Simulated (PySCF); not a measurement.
Molecule: `[SeH]CC1CCC1`, C$_{5}$H$_{10}$Se.

Mapped SMILES: `[SeH:1][CH2:2][CH:3]1[CH2:4][CH2:5][CH2:6]1` (H(Xn): hydrogen on atom n). Ha(C4), Ha(C5), Ha(C6) are cis to C2 on the ring; Hb(C4), Hb(C5), Hb(C6) are trans to C2 on the ring.

Geometry PBE0-D3(BJ)/def2-SVP throughout; GIAO in PySCF 2.14.0 with density-fitted response routines, gas phase, one conformer, non-relativistic; equivalent atoms averaged; basis pcSseg-1.

(1) How do the absolute shieldings σ depend on the functional? (a selection of nuclei; ppm; last column core-seconds on shared hosts with different chips, so compare them loosely)

(2) Which nucleus among those listed moves most, in ppm?

Results:

(1) 
```tsv
functional	kind	C3	C4/C6	C5	H(C2)	Hb(C5)	Ha(C5)	H(C3)	Ha(C4)/Ha(C6)	H(Se1)	core-s
HF	Hartree–Fock	157.5	166.5	176.5	29.63	29.84	29.85	30.00	30.15	30.31	12
LDA	LDA	139.9	153.2	166.2	28.41	28.89	28.87	28.83	29.14	29.41	28
PBE	GGA	138.9	151.4	163.1	28.84	29.27	29.27	29.22	29.51	30.08	31
BLYP	GGA	132.0	145.5	157.3	29.00	29.44	29.44	29.39	29.67	30.43	31
BP86	GGA	138.6	151.0	162.6	28.89	29.35	29.34	29.29	29.57	30.13	31
OPBE	GGA	146.9	157.4	167.6	28.88	29.33	29.32	29.24	29.52	30.01	31
KT2	GGA	140.1	153.2	164.7	28.79	29.17	29.18	29.13	29.42	30.08	27
KT3	GGA	140.0	152.2	162.8	28.97	29.35	29.36	29.29	29.57	30.35	26
B97-D	GGA	137.7	149.9	160.9	29.02	29.48	29.48	29.42	29.70	30.34	26
B3LYP	global hybrid	138.5	150.8	162.4	29.10	29.48	29.48	29.48	29.74	30.30	20
PBE0	global hybrid	146.0	157.3	168.5	29.00	29.37	29.37	29.38	29.63	29.99	24
mPW1PW91	global hybrid	145.3	156.3	167.4	29.06	29.43	29.43	29.44	29.68	30.07	19
WP04	global hybrid	131.1	142.6	152.6	29.38	29.80	29.79	29.73	29.97	30.75	59
B97-2	global hybrid	145.1	156.1	166.8	29.10	29.48	29.48	29.48	29.73	30.17	35
BHandHLYP	global hybrid	146.0	157.1	168.2	29.26	29.57	29.57	29.62	29.85	30.22	41
CAM-B3LYP	range-separated hybrid	143.9	155.5	167.0	29.16	29.45	29.44	29.48	29.72	30.12	32
wB97X-D	range-separated hybrid	147.4	158.0	169.0	29.24	29.52	29.51	29.57	29.80	30.12	42
LC-wPBE	range-separated hybrid	154.9	164.1	174.7	29.29	29.52	29.50	29.57	29.78	29.93	54
```

(2) C3 (sp3 CH in a ring): from 131.1 ppm with WP04 to 157.5 ppm with HF. The smallest spread is 0.95 ppm, at Hb(C5). Proton shifts span only some 12 ppm, so a few tenths of a ppm matter as much there as several ppm in carbon.

Relativistic effects, spin–orbit coupling among them, are left out; they matter for Se and for the light atoms bonded to it.
